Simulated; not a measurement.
Po59+, configuration [Ar] 3d7 (the NIST ground configuration). Method: Dirac Kohn-Sham, PBE, spin-unpolarised, spherical densities, point nucleus; open shells are shared between the two j in proportion to 2j + 1; computed with a radial shooting solver on a logarithmic mesh with Libxc functionals. Some entries of the table are withheld. Estimate them.

orbital  occ.  eigenvalue (eV)  r(max) (bohr)  <r^2> (bohr^2)
1s1/2       2        -97023.91       0.009467       0.0003351
2s1/2       2              (1)        0.05534        0.004971
2p1/2       2        -19976.23            (2)        0.003483
2p3/2       4        -17498.14            (3)        0.004637
3s1/2       2        -7572.428         0.1531         0.03030
3p1/2       2        -7308.111         0.1421         0.02723
3p3/2       4        -6703.918         0.1570         0.03252
3d3/2     2.8        -6304.763         0.1206             (4)
3d5/2     4.2        -6172.753         0.1247             (5)

Answer. 
(1) 2s1/2 eigenvalue (eV): -20603.25
(2) 2p1/2 r(max) (bohr): 0.04032
(3) 2p3/2 r(max) (bohr): 0.04821
(4) 3d3/2 <r^2> (bohr^2): 0.02417
(5) 3d5/2 <r^2> (bohr^2): 0.02557

Timing: the calculation behind this took 0.11 s (wall time) on one thread (processor not recorded).
